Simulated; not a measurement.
Consider the formal exchange of groups at the Si–O bond: `O[Si](O)(O)O[SiH2]F` + `C=COC=C` → `C=CO[SiH2]F` + `C=CO[Si](O)(O)O`.

Calculated with an electronic-structure code (gas phase, PBE0-D4/def2-TZVP geometries, no zero-point term in ΔE). CBS: MP2 limit from def2 TZ/QZ plus the TZ coupled-cluster correction, frozen cores. Each species was taken in one conformer, which may not be the lowest.

| species | CCSD(T)/def2-TZVPP energy (Eh) |
| --- | --- |
| `O[Si](O)(O)O[SiH2]F` | -981.74452 |
| `C=COC=C` | -230.81254 |
| `C=CO[SiH2]F` | -543.08107 |
| `C=CO[Si](O)(O)O` | -669.46266 |

**Question.** Work out ΔE.

**Answer.** ΔE = (-543.08107) + (-669.46266) − (-981.74452) − (-230.81254) = 0.01333 Eh = +35.0 kJ/mol. CCSD(T)/CBS gives +35.5 kJ/mol.

Largest T1 diagnostic among the species: 0.013.

Wall time of a run on species here: PBE0-D4/def2-TZVP vibrational analysis, 62 s. It ran on 4 threads of Intel Xeon 6975P-C. Shared host; development build.
